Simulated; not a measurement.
Program: an electronic-structure code. Geometries: PBE0-D4/def2-TZVP. ΔE: electronic, gas phase. CCSD(T)/CBS adds triple-zeta CCSD(T) − MP2 to the extrapolated MP2 energy (def2 sets, frozen cores). DFT in def2-TZVPP. Each species was taken in one conformer, which may not be the lowest. Close contacts that the SMILES don't draw, and that count in the energies: Cl···B 2.14 Å in `S[SiH2]BCCl`.

Consider the redistribution: `S[SiH2]BCl` + `BB(C)CCl` → `S[SiH2]BCCl` + `BB(C)Cl`.

| level | ΔE (kJ/mol) |
| --- | --- |
| ωB97X-V | -12.4 |
| ωB97M-V | -16.1 |
| HF/def2-TZVPP | 5.5 |
| SCS-MP2/def2-QZVPP | -14.7 |

**Question.** What does CCSD(T)/CBS give? (Best estimate.)

**Answer.** Computed: -15.7 kJ/mol. The listed levels differ from it by 3.3, -0.4, 21.2, 1.0 kJ/mol.

Largest T1 diagnostic among the species: 0.013.

The D4 term adds −4.2 kJ/mol with B3LYP and −2.2 kJ/mol with PBE0; it sums over pairs of atoms, weighted by their polarisabilities, and B3LYP, whose exchange is more repulsive, gets the larger term. In def2-TZVPP, CCSD(T) changes the Hartree–Fock value by −21.1 kJ/mol (the triples alone add −4.5 kJ/mol) and MP2 changes it by −26.9 kJ/mol.

B3LYP here is the variant with VWN-RPA as its local correlation; programs differ in this.

CCSD(T)/CBS has its own doubt, a few kJ/mol and more with outer-core shells, so smaller differences from it don't rank the levels.

Wall-clock times of runs on species here (8 to 12 atoms): PBE0-D4/def2-TZVPP single point (4 runs), 2.7 to 4.4 s each; PBE0-D4/def2-TZVP vibrational analysis (3 runs), 93 s to 3.1 min each. They ran on 2 to 4 threads of various AMD EPYC, Arm Neoverse and Intel Xeon processors. The hosts were shared with other jobs. The program was a development build.
